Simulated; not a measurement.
Results at the PBE0-D4/def2-TZVP geometry: HOMO energy (B3LYP/def2-TZVPP) -6.86 eV; HOMO energy (PBE0/def2-TZVPP) -7.10 eV; size of the dipole moment (B3LYP/def2-TZVPP) 2.44 D.

Each molecule was computed in one conformer, which needn't be the lowest.

Q: Which molecule gave them?
A. `C[Se][Sn]([CH3])([F])[Cl]`
B. `[Cl][Sn]([Cl])([I])[I]`
C. `[CH3][Sn]([F])([F])[Br]`
D. `[Br][SnH2][Br]`

A: A. The others give `[CH3][Sn]([F])([F])[Br]`: -8.69, -8.97, 4.06; `[Br][SnH2][Br]`: -8.20, -8.46, 2.23; `[Cl][Sn]([Cl])([I])[I]`: -7.97, -8.24, 1.46.

B3LYP here is the variant with VWN-RPA as its local correlation; programs differ in this.

Wall times of runs on species here: PBE0-D4/def2-TZVP vibrational analysis (3 runs), 18 s to 2.6 min each. They ran on 4 to 8 threads of various Arm Neoverse and Intel Xeon processors. Shared hosts; development build.
